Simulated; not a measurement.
The iridium ion Ir2+, 75 electrons, occupied as [Kr] 4d10 4f14 5s2 5p4 5d7 6p2 (not the ground configuration).

All-electron calculation, Dirac Kohn-Sham, RPBE, spin-unpolarised, spherical densities, finite nucleus; open shells fill j = l - 1/2 first; Fermi nuclear charge, rms radius 5.4032 fm. Program: a radial shooting solver on a logarithmic mesh with Libxc functionals.

Energy parts (hartree):
total: -17849.8868
kinetic: 20330.5910
electron-nucleus: -44705.3886
Hartree: 6873.0144
exchange-correlation: -348.1037

Orbitals (lengths in bohr, moments of r in powers of bohr; r(max) is where P^2 peaks):
[
 {"orbital": "1s1/2", "occ.": "2", "eigenvalue (hartree)": "-2793.662", "<r^2>": "0.0004197", "<r^4>": "4.814e-07", "<1/r>": "92.14", "r(max)": "0.01082", "small-component weight": "8.50e-02"},
 {"orbital": "2s1/2", "occ.": "2", "eigenvalue (hartree)": "-489.3583", "<r^2>": "0.006361", "<r^4>": "0.00007085", "<1/r>": "22.56", "r(max)": "0.06250", "small-component weight": "1.94e-02"},
 {"orbital": "2p1/2", "occ.": "2", "eigenvalue (hartree)": "-468.9162", "<r^2>": "0.004517", "<r^4>": "0.00004232", "<1/r>": "22.52", "r(max)": "0.04620", "small-component weight": "1.95e-02"},
 {"orbital": "2p3/2", "occ.": "4", "eigenvalue (hartree)": "-409.1079", "<r^2>": "0.005710", "<r^4>": "0.00006393", "<1/r>": "18.59", "r(max)": "0.05336", "small-component weight": "1.74e-02"},
 {"orbital": "3s1/2", "occ.": "2", "eigenvalue (hartree)": "-115.3589", "<r^2>": "0.04139", "<r^4>": "0.002592", "<1/r>": "8.283", "r(max)": "0.1759", "small-component weight": "6.44e-03"},
 {"orbital": "3p1/2", "occ.": "2", "eigenvalue (hartree)": "-106.1761", "<r^2>": "0.03783", "<r^4>": "0.002270", "<1/r>": "8.198", "r(max)": "0.1644", "small-component weight": "6.39e-03"},
 {"orbital": "3p3/2", "occ.": "4", "eigenvalue (hartree)": "-93.07999", "<r^2>": "0.04431", "<r^4>": "0.003078", "<1/r>": "7.175", "r(max)": "0.1790", "small-component weight": "5.79e-03"},
 {"orbital": "3d3/2", "occ.": "4", "eigenvalue (hartree)": "-77.71463", "<r^2>": "0.03412", "<r^4>": "0.002061", "<1/r>": "7.072", "r(max)": "0.1397", "small-component weight": "5.68e-03"},
 {"orbital": "3d5/2", "occ.": "6", "eigenvalue (hartree)": "-74.88425", "<r^2>": "0.03589", "<r^4>": "0.002260", "<1/r>": "6.835", "r(max)": "0.1437", "small-component weight": "5.52e-03"},
 {"orbital": "4s1/2", "occ.": "2", "eigenvalue (hartree)": "-25.54398", "<r^2>": "0.2024", "<r^4>": "0.05932", "<1/r>": "3.494", "r(max)": "0.3978", "small-component weight": "2.16e-03"},
 {"orbital": "4p1/2", "occ.": "2", "eigenvalue (hartree)": "-21.66402", "<r^2>": "0.2073", "<r^4>": "0.06390", "<1/r>": "3.385", "r(max)": "0.3965", "small-component weight": "2.06e-03"},
 {"orbital": "4p3/2", "occ.": "4", "eigenvalue (hartree)": "-18.56768", "<r^2>": "0.2409", "<r^4>": "0.08619", "<1/r>": "3.030", "r(max)": "0.4268", "small-component weight": "1.84e-03"},
 {"orbital": "4d3/2", "occ.": "4", "eigenvalue (hartree)": "-12.19929", "<r^2>": "0.2575", "<r^4>": "0.1059", "<1/r>": "2.823", "r(max)": "0.4211", "small-component weight": "1.64e-03"},
 {"orbital": "4d5/2", "occ.": "6", "eigenvalue (hartree)": "-11.62413", "<r^2>": "0.2697", "<r^4>": "0.1161", "<1/r>": "2.740", "r(max)": "0.4306", "small-component weight": "1.58e-03"},
 {"orbital": "4f5/2", "occ.": "6", "eigenvalue (hartree)": "-3.52089", "<r^2>": "0.3411", "<r^4>": "0.2446", "<1/r>": "2.340", "r(max)": "0.3927", "small-component weight": "1.20e-03"},
 {"orbital": "4f7/2", "occ.": "8", "eigenvalue (hartree)": "-3.40564", "<r^2>": "0.3508", "<r^4>": "0.2594", "<1/r>": "2.307", "r(max)": "0.3973", "small-component weight": "1.18e-03"},
 {"orbital": "5s1/2", "occ.": "2", "eigenvalue (hartree)": "-4.70558", "<r^2>": "1.052", "<r^4>": "1.599", "<1/r>": "1.407", "r(max)": "0.8882", "small-component weight": "5.32e-04"},
 {"orbital": "5p1/2", "occ.": "2", "eigenvalue (hartree)": "-3.46735", "<r^2>": "1.235", "<r^4>": "2.269", "<1/r>": "1.286", "r(max)": "0.9411", "small-component weight": "4.55e-04"},
 {"orbital": "5p3/2", "occ.": "2", "eigenvalue (hartree)": "-2.94450", "<r^2>": "1.456", "<r^4>": "3.165", "<1/r>": "1.163", "r(max)": "1.018", "small-component weight": "3.92e-04"},
 {"orbital": "5d3/2", "occ.": "4", "eigenvalue (hartree)": "-1.25494", "<r^2>": "2.479", "<r^4>": "10.24", "<1/r>": "0.8879", "r(max)": "1.222", "small-component weight": "2.37e-04"},
 {"orbital": "5d5/2", "occ.": "3", "eigenvalue (hartree)": "-1.19583", "<r^2>": "2.625", "<r^4>": "11.50", "<1/r>": "0.8608", "r(max)": "1.254", "small-component weight": "2.25e-04"},
 {"orbital": "6p1/2", "occ.": "2", "eigenvalue (hartree)": "-0.67524", "<r^2>": "8.803", "<r^4>": "115.8", "<1/r>": "0.4556", "r(max)": "2.470", "small-component weight": "7.13e-05"},
 {"orbital": "6p3/2", "occ.": "0", "eigenvalue (hartree)": "-0.60927", "<r^2>": "10.33", "<r^4>": "158.3", "<1/r>": "0.4171", "r(max)": "2.683", "small-component weight": "6.13e-05"}
]

The highest occupied level is 6p1/2 at -18.374 eV. The electron density at the nucleus is 1.822e+06 e/bohr^3. Summed over all electrons, <r^2> = 52.90 bohr^2, which gives a Langevin (diamagnetic) susceptibility term of -41.9 x 10^-6 cm^3/mol. The density falls to 0.001 e/bohr^3 at r = 4.26 bohr.

Timing: the run behind this took 0.18 s of wall time on one thread (processor not recorded).
